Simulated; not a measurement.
The numbers below are computed, except where a source is named.
Sn III, configuration [Kr] 4d10 5s2. Level of theory: Dirac Kohn-Sham, LDA (Slater exchange, Perdew-Wang correlation), spin-unpolarised, spherical densities, point nucleus (a radial shooting solver on a logarithmic mesh with Libxc functionals).

Spin-orbit splittings of the eigenvalues, e(l+1/2) - e(l-1/2), with zeta = 2 splitting/(2l+1) and mean radii in bohr:

| shell | occ. | splitting (eV) | zeta (eV) | <r> j=l-1/2 | <r> j=l+1/2 |
|---|---|---|---|---|---|
| 2p | 6 | 230.3 | 153.5 | 0.1058 | 0.1112 |
| 3p | 6 | 42.05 | 28.03 | 0.3303 | 0.3415 |
| 3d | 10 | 8.689 | 3.476 | 0.3127 | 0.3163 |
| 4p | 6 | 7.658 | 5.105 | 0.8650 | 0.8952 |
| 4d | 10 | 1.058 | 0.4230 | 1.085 | 1.099 |
| 5p | 0 | 0.7376 | 0.4917 | 2.588 | 2.671 |

Cost: the calculation behind this needed 0.16 s (wall time) on one thread (processor not recorded).
